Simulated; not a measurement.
The structure below was handed to an optimiser as a first guess. GeCl4 (intended: SMILES [Cl][Ge]([Cl])([Cl])[Cl]), every atom displaced at random, sigma 0.40 A.

```xyz
5

Cl    -1.0660    -1.1511    -0.5431
Ge    -0.0589    -0.0603     0.1278
Cl     2.4158    -0.9256    -0.3670
Cl     0.0222     1.9876    -0.6277
Cl    -1.3132     0.1494     1.4100
```
Charge 0, spin multiplicity 1.

Q: Where does a relaxation with PBE0/def2-TZVP, restricted take it?

A: After 7 energy evaluations the energy has fallen by 229.9 kcal/mol and the intended bonds are there. Against the start: No longer counted as bonds: Cl1–Cl5 (2.36 → 3.46 Å). Newly counted as bonds: Ge2–Cl3 (2.67 → 2.12 Å). The end point (Td): minimum.

Final geometry:
```xyz
5

Cl    -1.1699    -1.3138    -1.1777
Ge     0.0000     0.0000     0.0000
Cl     1.9796    -0.7394     0.1263
Cl     0.0196     1.9199    -0.8918
Cl    -0.8294     0.1333     1.9432
```

Bonds are judged by distance (1.2 times the sum of covalent radii, 1.32 for bridging hydrogen, 1.5 where pieces are held stiffly; atoms across a flat four-ring of two O, N, S or halogen bridges, and doubly bridged s-block atoms, are not joined).
